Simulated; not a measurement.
# Ligand exchange: Cd(CH3)(OH) + C4H10S → Cd(CH3)(SH) + C4H10O

Species: Cd(CH3)(OH), singlet; C4H10S (2-methyl-2-propanethiol) `CC(C)(C)S`, singlet; Cd(CH3)(SH), singlet; C4H10O `CC(C)(C)O`, singlet. The partners trade OH for SH: Cd–OH and C–SH bonds give way to Cd–SH and C–OH.

Shapes, held fixed at every level: PBE0-D4/def2-TZVP. Flexible molecules stand in one conformer, not always the lowest. Programs: an electronic-structure code. Electronic energies: no zero-point or thermal term.

(1) Estimate ΔE of this reaction.

## Answers

(1) The highest level, CCSD(T)/def2-TZVPP, gives ΔE = -58.9 kJ/mol; the levels span -104.7 to -58.9. The column of differences is taken from that level and isn't an error. No measured value is set beside it here. For atoms past krypton def2 sets carry core potentials with scalar relativity. Outer-core shells of Cd are correlated, in sets that cover them unevenly. CCSD(T)/def2-TZVPP lies outside the range of all other levels here, so it shouldn't be taken on trust.

```json
{"level": "HF/def2-SVP", "kind": "Hartree–Fock", "ΔE (kJ/mol)": "-104.7", "less CCSD(T)/def2-TZVPP": "-45.8"}
{"level": "r2SCAN-D4/def2-TZVPP", "kind": "meta-GGA", "ΔE (kJ/mol)": "-62.6", "less CCSD(T)/def2-TZVPP": "-3.7"}
{"level": "BHLYP-D4/def2-TZVPP", "kind": "global hybrid", "ΔE (kJ/mol)": "-71.6", "less CCSD(T)/def2-TZVPP": "-12.7"}
{"level": "wB97M-V/def2-TZVPP", "kind": "range-separated hybrid", "ΔE (kJ/mol)": "-64.9", "less CCSD(T)/def2-TZVPP": "-6.0"}
{"level": "wB97X-V/def2-TZVPP", "kind": "range-separated hybrid", "ΔE (kJ/mol)": "-63.6", "less CCSD(T)/def2-TZVPP": "-4.7"}
{"level": "MP2/def2-SVP", "kind": "perturbation theory", "ΔE (kJ/mol)": "-65.5", "less CCSD(T)/def2-TZVPP": "-6.6"}
{"level": "CCSD/def2-SVP", "kind": "coupled cluster or CI", "ΔE (kJ/mol)": "-75.5", "less CCSD(T)/def2-TZVPP": "-16.6"}
{"level": "CCSD(T)/def2-TZVPP", "kind": "coupled cluster or CI", "ΔE (kJ/mol)": "-58.9", "less CCSD(T)/def2-TZVPP": "0.0"}
```

Timing: 25 timed runs behind this (inputs of 7 to 15 atoms) took 1.2 s to 17 min of wall time each (median 9.5 s), on 2 to 4 threads of various Arm Neoverse and Intel Xeon processors (where recorded). For example: BHLYP-D4/def2-TZVPP single point (4 runs, 7 to 15 atoms), 1.2 to 5.5 s each on 2 to 4 threads; PBE0-D4/def2-TZVP vibrational analysis (15 atoms), 5.1 min on 4 threads. Launch command of the longest: `dft run in.yaml --threads 4 --pin off --events-out ev --progress --plain --max-ram 10444MiB`. Each time covers all that its run computed. Some hosts were shared, so the times are rough. The program was a development build.
